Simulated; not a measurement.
All-electron atom: W49+ in [Ar] 3d7. All-electron calculation, Dirac Kohn-Sham, PW91, spin-unpolarised, spherical densities, point nucleus; open shells are shared between the two j in proportion to 2j + 1. Program: a radial shooting solver on a logarithmic mesh with Libxc functionals.

Radial electron density D(r) = 4 pi r^2 rho(r):

```
   r/bohr * D(r) (the largest magnitude, 129, reaches the edge; | marks zero)
  0.00117 |   *
 0.001452 |     *
 0.001802 |       *
 0.002254 |          *
 0.002797 |             *
 0.003472 |                  *
 0.004309 |                       *
 0.005348 |                             *
  0.00669 |                                  *
 0.008303 |                                       *
  0.01031 |                                           *
  0.01279 |                                            *
  0.01587 |                                          *
  0.01986 |                                       *
  0.02465 |                                      *
  0.03059 |                                        *
  0.03796 |                                              *
   0.0475 |                                                     *
  0.05895 |                                                      *
  0.07316 |                                                *
   0.0908 |                                       *
   0.1127 |                                   *
    0.141 |                                      *
    0.175 |                                       *
   0.2172 |                            *
   0.2695 |             *
   0.3345 |   *
   0.4185 |*
   0.5194 *
   0.6446 *
```

D(r) has 3 maxima, at r = 0.0125, 0.0553, 0.159 bohr, and minima at 0.0246, 0.111 bohr, inside which lie 2.03, 11.26 electrons.

Timing: the run behind this took 0.11 s of wall time on one thread (processor not recorded).
